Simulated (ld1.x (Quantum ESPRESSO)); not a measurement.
S (Z = 16): RRKJ pseudisation with LDA (PZ), scalar-relativistic reference atom.

```json
{
 "Element": "S (Z = 16)",
 "Generator": "ld1.x (Quantum ESPRESSO) 7.5",
 "Type": "norm-conserving RRKJ (Kleinman–Bylander form)",
 "Functional": "LDA (PZ)",
 "Relativity": "scalar-relativistic",
 "Frozen core": "[Ne]",
 "Valence charge": "6",
 "Reference configuration": "3s2 3p4",
 "Partial waves": "3s (bound): rc 1.35 bohr; 3p (bound): rc 1.10 bohr",
 "Local potential": "all-electron potential smoothed inside 1.05 bohr (lloc = -1)",
 "Core correction": "a·sin(br)/r model core, default radius (core density twice the valence density)"
}
```

(1) Does the generator finish with these settings?

Answers

(1) No. ld1.x (Quantum ESPRESSO) 7.5 stopped with "compute_phi: phi has nodes before r_c": the RRKJ expansion in Bessel functions gave a pseudo-wave with a node inside its radius. Before that it printed "This function has    1 nodes for 0 < r <    1.353".

Run time: the calculation behind this lasted 1.1 s of wall time on one thread (processor not recorded).
